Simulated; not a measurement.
The numbers below are computed, except where a source is named.
Exchange energies: the exact (Fock) value of the Kohn-Sham orbitals and density-functional approximations, in hartree. Species: Zn [Ar] 3d10 4s2; Pb4+ [Xe] 4f14 5d10; Og [Rn] 5f14 6d10 7s2 7p6; Th62+ [Ar] 3d10. Level of theory: non-relativistic Kohn-Sham, PBE, spin-polarised, spherical densities, point nucleus (a radial shooting solver on a logarithmic mesh with Libxc functionals). Every spin shell is full or empty, so the densities are truly spherical. Functionals are evaluated on that one density, not self-consistently.

functional        Zn      Pb4+        Og     Th62+
exact       -69.4351  -358.191  -645.760  -274.611
LDA          -65.536   -344.59   -624.95   -259.94
PBE          -69.414   -356.85   -643.45   -272.55
RPBE         -69.621   -357.28   -643.98   -273.32
PW91         -69.718   -358.23   -645.73   -273.66
OPTX         -70.164   -365.02   -660.53   -277.79
SOGGA        -67.809   -351.68   -635.59   -267.40
B86b         -69.768   -358.07   -645.32   -273.73
G96          -69.902   -359.76   -648.64   -275.01
APBE         -70.044   -358.93   -646.63   -274.56
TPSS         -69.676   -356.55   -642.28   -273.00
revTPSS      -69.160   -354.89   -639.95   -271.34
SCAN         -69.791   -358.31   -645.20   -274.59
TASK         -67.755   -351.75   -635.39   -269.58
MVS          -69.610   -358.45   -645.62   -274.33

Cost: 4 timed runs behind this needed 0.2 to 0.55 s of wall time each, on one thread (processor not recorded).
